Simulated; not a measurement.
Values are calculated unless marked as measured or tabulated.
Species: Tm4+. Configuration: [Xe] 4f10.75 6p0.25 (fractional occupations, a model configuration). Level of theory: scalar-relativistic Kohn-Sham, MS2 meta-GGA, spin-unpolarised, spherical densities, finite nucleus; meta-GGA in the generalised Kohn-Sham scheme; Fermi nuclear charge, rms radius 5.2256 fm (a radial shooting solver on a logarithmic mesh with Libxc functionals).

Unscreened Slater integrals over Kohn-Sham orbitals (hartree). Empty in this configuration: 5d.

\begin{tabular}{lr}
integral & value \\ \hline
F0(6p,6p) & 0.28590 \\
F2(6p,6p) & 0.15764 \\
F0(6p,4f) & 0.37709 \\
F2(6p,4f) & 0.056344 \\
G2(6p,4f) & 0.015283 \\
G4(6p,4f) & 0.014047 \\
F0(6p,5p) & 0.35461 \\
F2(6p,5p) & 0.10175 \\
G0(6p,5p) & 0.020196 \\
G2(6p,5p) & 0.028232 \\
F0(6p,5s) & 0.36074 \\
G1(6p,5s) & 0.033422 \\
F0(6p,5d) & 0.33822 \\
F2(6p,5d) & 0.13027 \\
G1(6p,5d) & 0.059452 \\
G3(6p,5d) & 0.051137 \\
F0(4f,4f) & 1.3131 \\
F2(4f,4f) & 0.62707 \\
F4(4f,4f) & 0.39398 \\
F6(4f,4f) & 0.28359 \\
F0(4f,5p) & 0.80372 \\
F2(4f,5p) & 0.26958 \\
G2(4f,5p) & 0.12957 \\
G4(4f,5p) & 0.10245 \\
F0(4f,5s) & 0.89571 \\
G3(4f,5s) & 0.15483 \\
F0(4f,5d) & 0.62556 \\
F2(4f,5d) & 0.16080 \\
F4(4f,5d) & 0.078833 \\
G1(4f,5d) & 0.069571 \\
G3(4f,5d) & 0.059111 \\
G5(4f,5d) & 0.045727 \\
F0(5p,5p) & 0.66601 \\
F2(5p,5p) & 0.36204 \\
F0(5p,5s) & 0.70830 \\
G1(5p,5s) & 0.47710 \\
F0(5p,5d) & 0.55868 \\
F2(5p,5d) & 0.27983 \\
G1(5p,5d) & 0.33348 \\
G3(5p,5d) & 0.20760 \\
F0(5s,5s) & 0.76280 \\
F0(5s,5d) & 0.58025 \\
G2(5s,5d) & 0.21765 \\
F0(5d,5d) & 0.49452 \\
F2(5d,5d) & 0.26286 \\
F4(5d,5d) & 0.17561 \\
\end{tabular}

Derived for the open shells (J is the average intra-shell exchange parameter used in DFT+U). 4f: F4/F2 = 0.628, F6/F2 = 0.452, J = (286 F2 + 195 F4 + 250 F6)/6435 = 0.05083 hartree. 6p: J = F2/5 = 0.03153 hartree.

Run time: the calculation behind this took 0.19 s of wall time on one thread (processor not recorded).
